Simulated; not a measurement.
Consider the ligand exchange at the Si–N bond: `C[SiH2][NH][ZnH]` + `C[SiH](S)Cl` → `C[SiH2]S[SiH](C)Cl` + `[NH2][ZnH]`.

Program: an electronic-structure code. Geometries: PBE0-D4/def2-TZVP. ΔE: electronic, gas phase. CCSD(T)/CBS adds triple-zeta CCSD(T) − MP2 to the extrapolated MP2 energy (def2 sets, frozen cores). DFT in def2-TZVPP. Scalar relativity is left out up to krypton. One conformer a species, not always the lowest.

```json
{"level": "PBE-D4", "ΔE (kJ/mol)": "-14.2"}
{"level": "ωB97X-V", "ΔE (kJ/mol)": "-4.1"}
{"level": "r2SCAN", "ΔE (kJ/mol)": "-4.0"}
{"level": "SCS-MP2/def2-TZVPP", "ΔE (kJ/mol)": "1.2"}
```

(1) What does CCSD(T)/CBS give? (Estimate.)

Largest T1 diagnostic among the species: 0.016.

Results:

(1) The program gave: -4.7 kJ/mol. The listed levels differ from it by -9.5, 0.6, 0.7, 5.9 kJ/mol.

In def2-TZVPP, CCSD(T) changes the Hartree–Fock value by −13.2 kJ/mol (the triples alone add −3.0 kJ/mol) and MP2 by −18.7 kJ/mol. The D4 term adds −8.8 kJ/mol with B3LYP and −5.3 kJ/mol with PBE0; it sums over pairs of atoms, weighted by their polarisabilities, and B3LYP, whose exchange is more repulsive, gets the larger term.

B3LYP here is the variant with VWN-RPA as its local correlation; programs differ in this.

Wall times of runs on species here: PBE0-D4/def2-TZVP vibrational analysis (3 runs), 24 s to 2.6 min each. They ran on 2 to 4 threads of Intel Xeon Platinum 8488C (where recorded). Some shared hosts; development build.
